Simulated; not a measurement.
PBE against PBE0 for TiF4, multiplicity 1. Each level is taken at its own relaxed geometries (where no basis is named, def2-TZVP; DFT functionals carry a dispersion term only where D3 is named).

The structure compared is the lowest at PBE0 among those that both levels reach and that pass the checks made (modes over 15 cm⁻¹, clear bonding, no singlet with degenerate open orbitals and, where defined, T1 under 0.022 for singlets or 0.03 for open shells and <S²> within 0.1 of the pure value). Its geometry at PBE0:

```xyz
5

Ti     0.0000     0.0001     0.0000
F      1.1439     0.8196    -1.0230
F      0.8453    -1.1009     1.0488
F     -1.1271    -0.8868    -0.9847
F     -0.8619     1.1680     0.9589
```
Charge 0, spin multiplicity 1.

```json
[
 {"quantity": "mean F–Ti bond (Å)", "PBE": "1.760", "PBE0": "1.740", "PBE − PBE0": "+0.020"},
 {"quantity": "highest mode (cm⁻¹)", "PBE": "776", "PBE0": "813", "PBE − PBE0": "-37"},
 {"quantity": "harmonic zero-point energy (kcal/mol)", "PBE": "5.74", "PBE0": "6.02", "PBE − PBE0": "-0.28"}
]
```

The ab initio and DFT runs are restricted. Only some starts were tried; other isomers or loose complexes may lie lower. Modes are matched by rank, not by symmetry. 

PBE0 is itself an approximate functional, so these are differences between two approximations. Differences are taken before rounding.
Like structures have the same bonds, angles within 12° and torsions within 30°; open shells and d-metal species must also agree within 0.045 Å and 12 % in the top mode, and such a diatomic may not be both longer by over 0.015 Å and stiffer by over 3 % at one level, to screen out the grossest mismatches of electronic state.
Bonds are judged by distance (1.2 times the sum of covalent radii, 1.32 for bridging hydrogen, 1.5 where pieces are held stiffly; atoms across a flat four-ring of two O, N, S or halogen bridges, and doubly bridged s-block atoms, are not joined).
